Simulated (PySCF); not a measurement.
Computed with PySCF with PBE0-D3(BJ)/def2-TZVP. All species are isolated molecules in the gas phase. One relaxed conformer stands for a flexible species; it need not be the lowest. 

Reference species (SMILES): `CC(O)O` (O–C–O–H torsion 74°, O–C–O–H torsion -74°) (neutral, multiplicity 1).

| Quantity | Value |
|---|---|
| HOMO | -8.35 eV |
| HOMO–LUMO gap | 8.90 eV |

Changed species: `OCCO`.

Task: Predict the effect on the HOMO and HOMO–LUMO gap.

Result: the HOMO rises by 0.63 eV, to -7.72 eV; the HOMO–LUMO gap drops by 0.42 eV, to 8.48 eV.
